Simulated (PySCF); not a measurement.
# Electric field gradients and quadrupole coupling constants

Isophthaloyl dichloride, C8H4Cl2O2.
Z-matrix (Å and degrees, GFN2-xTB geometry), rows numbered from 1:
```
O 
C   1  1.1884
Cl  2  1.7693  1  119.04
C   2  1.4713  1  126.55  3   179.93
C   4  1.3945  2  123.65  1  -179.78
C   5  1.3842  4  119.94  2   179.83
C   6  1.3822  5  120.30  4     0.02
C   7  1.3992  6  120.28  5     0.04
C   8  1.4723  7  116.84  6   179.95
O   9  1.1896  8  126.19  7    -0.19
Cl  9  1.7646  8  114.45  7   179.81
C   8  1.3888  7  119.53  6    -0.06
H   5  1.0784  4  119.78  2    -0.11
H   6  1.0790  5  119.82  4  -179.94
H   7  1.0795  6  121.10  5  -179.89
H  12  1.0791  4  118.96  2     0.11
```

Field gradients from the PBE0/pcSseg-1 density (PySCF, non-relativistic), principal values in atomic units, ordered |Vxx| ≤ |Vyy| ≤ |Vzz|:

| atom | Vxx | Vyy | Vzz |
| --- | --- | --- | --- |
| O1 | 0.4691 | 1.1274 | -1.5965 |
| Cl3 | -1.1946 | -2.1125 | 3.3070 |
| O10 | 0.4781 | 1.1318 | -1.6099 |
| Cl11 | -1.1908 | -2.1392 | 3.3300 |

Find the asymmetry η = (Vxx − Vyy)/Vzz and the couplings χ = eQV/h (234.96 MHz × Q in barn × V in au), with Q(17O) = −0.0256 b, Q(35Cl) = −0.0817 b.

```csv
atom,environment,nucleus,η,χzz (MHz),χxx (MHz),χyy (MHz)
O1,carbonyl oxygen,17O,0.41,9.60,-2.82,-6.78
Cl3,chlorine bonded to C,35Cl,0.28,-63.48,22.93,40.55
O10,carbonyl oxygen,17O,0.41,9.68,-2.88,-6.81
Cl11,chlorine bonded to C,35Cl,0.28,-63.93,22.86,41.07
```

The tensor is traceless: Vxx + Vyy + Vzz = 0.

What is Vzz at Cl11 in SI units (1 au = 9.71736 × 10²¹ V/m²)?

3.3300 au = 32.359 × 10²¹ V/m².

And the gradient at the other heavy atoms, for which no coupling is worked out here?

| atom | environment | Vzz (au) | η |
| --- | --- | --- | --- |
| C2 | acyl halide carbon | -0.444 | 0.56 |
| C4 | substituted aromatic carbon | 0.206 | 0.94 |
| C5 | aromatic CH carbon | 0.431 | 0.14 |
| C6 | aromatic CH carbon | 0.329 | 0.03 |
| C7 | aromatic CH carbon | 0.435 | 0.13 |
| C8 | substituted aromatic carbon | 0.212 | 0.91 |
| C9 | acyl halide carbon | -0.440 | 0.59 |
| C12 | aromatic CH carbon | 0.435 | 0.17 |

What couplings would deuterons (Q(2H) = 0.00286 b) have in place of the hydrogens, at this geometry?

| atom | bonded to | bond length (Å) | Vzz (au) | η | χzz (kHz) |
| --- | --- | --- | --- | --- | --- |
| H13 | C5 | 1.078 | 0.3187 | 0.05 | 214 |
| H14 | C6 | 1.079 | 0.3248 | 0.06 | 218 |
| H15 | C7 | 1.080 | 0.3176 | 0.04 | 213 |
| H16 | C12 | 1.079 | 0.3124 | 0.04 | 210 |

Geometry: GFN2-xTB, one conformer, isolated molecule. GFN2-xTB bond lengths can be off by several hundredths of an ångström, more for odd bonds, and the gradients follow them. A larger basis could move these couplings by a tenth or more.

Time and hardware: the PBE0/pcSseg-1 NMR shielding run behind this (16 atoms in its input) needed 1.9 min of wall time on one thread of Intel Xeon Platinum 8259CL, with a peak memory of 1 GiB. The host was shared with other jobs, which can slow a run.
